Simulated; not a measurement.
All-electron atom: Hs9+ in [Xe] 4f14 5d10 5f14 6s1 6p6 (not the ground configuration).

Calculated with a radial shooting solver on a logarithmic mesh with Libxc functionals: non-relativistic Kohn-Sham, PBE, spin-polarised, spherical densities, point nucleus; open shells are filled with parallel spins first (spin-orbit coupling, left out, can overturn this in heavy ions); relativity is left out, which matters for an element this heavy.

Energy parts (hartree):
| part | energy |
|---|---|
| total | -37538.9310 |
| kinetic | 37532.8278 |
| electron-nucleus | -88567.2025 |
| Hartree | 14057.3955 |
| exchange-correlation | -561.9518 |

Orbitals (lengths in bohr, moments of r in powers of bohr; <r^-3> diverges for s and p1/2):
| orbital | occ. | eigenvalue (hartree) | <r^-3> | <r^2> | <r^4> | <r> |
|---|---|---|---|---|---|---|
| 1s up | 1 | -5155.157 | - | 0.0002612 | 1.716e-07 | 0.01399 |
| 1s down | 1 | -5155.154 | - | 0.0002612 | 1.716e-07 | 0.01399 |
| 2s up | 1 | -927.6113 | - | 0.003963 | 0.00002616 | 0.05819 |
| 2s down | 1 | -927.6093 | - | 0.003963 | 0.00002616 | 0.05819 |
| 2p up | 3 | -902.4010 | 46410 | 0.002898 | 0.00001607 | 0.04898 |
| 2p down | 3 | -902.3990 | 46410 | 0.002898 | 0.00001607 | 0.04898 |
| 3s up | 1 | -250.0006 | - | 0.02331 | 0.0008005 | 0.1431 |
| 3s down | 1 | -249.9990 | - | 0.02331 | 0.0008004 | 0.1431 |
| 3p up | 3 | -237.2179 | 10870 | 0.02110 | 0.0006831 | 0.1352 |
| 3p down | 3 | -237.2162 | 10870 | 0.02110 | 0.0006831 | 0.1352 |
| 3d up | 5 | -213.3238 | 2014 | 0.01572 | 0.0004215 | 0.1164 |
| 3d down | 5 | -213.3221 | 2014 | 0.01572 | 0.0004215 | 0.1164 |
| 4s up | 1 | -72.15344 | - | 0.09904 | 0.01377 | 0.2969 |
| 4s down | 1 | -72.15054 | - | 0.09904 | 0.01377 | 0.2969 |
| 4p up | 3 | -65.91634 | 3036 | 0.09782 | 0.01369 | 0.2941 |
| 4p down | 3 | -65.91339 | 3036 | 0.09781 | 0.01369 | 0.2941 |
| 4d up | 5 | -54.19972 | 527.5 | 0.09342 | 0.01310 | 0.2856 |
| 4d down | 5 | -54.19683 | 527.5 | 0.09341 | 0.01310 | 0.2856 |
| 4f up | 7 | -37.71213 | 147.7 | 0.08053 | 0.01086 | 0.2645 |
| 4f down | 7 | -37.70952 | 147.7 | 0.08053 | 0.01086 | 0.2645 |
| 5s up | 1 | -20.36523 | - | 0.3834 | 0.2034 | 0.5863 |
| 5s down | 1 | -20.35971 | - | 0.3833 | 0.2032 | 0.5862 |
| 5p up | 3 | -17.69146 | 828.7 | 0.4058 | 0.2313 | 0.6019 |
| 5p down | 3 | -17.68556 | 828.9 | 0.4056 | 0.2309 | 0.6018 |
| 5d up | 5 | -12.85946 | 127.3 | 0.4637 | 0.3144 | 0.6404 |
| 5d down | 5 | -12.85201 | 127.4 | 0.4631 | 0.3133 | 0.6401 |
| 5f up | 7 | -6.78409 | 25.65 | 0.6504 | 0.6916 | 0.7495 |
| 5f down | 7 | -6.77061 | 25.75 | 0.6477 | 0.6854 | 0.7480 |
| 6s up | 1 | -6.68866 | - | 1.606 | 3.521 | 1.205 |
| 6s down | 0 | -6.65022 | - | 1.608 | 3.533 | 1.205 |
| 6p up | 3 | -5.78250 | 175.5 | 1.829 | 4.610 | 1.285 |
| 6p down | 3 | -5.74470 | 175.2 | 1.834 | 4.641 | 1.286 |

The highest occupied level is 6p down at -156.32 eV. The configuration is held as typed, so some empty levels lie below it. The electron density at the nucleus is 9.139e+05 e/bohr^3. Summed over all electrons, <r^2> = 32.72 bohr^2, which gives a Langevin (diamagnetic) susceptibility term of -25.9 x 10^-6 cm^3/mol. Virial ratio -V/T = 2.00016. Spin moment in Bohr magnetons: 1.

The run behind this took 0.19 s of wall time on one thread (processor not recorded).
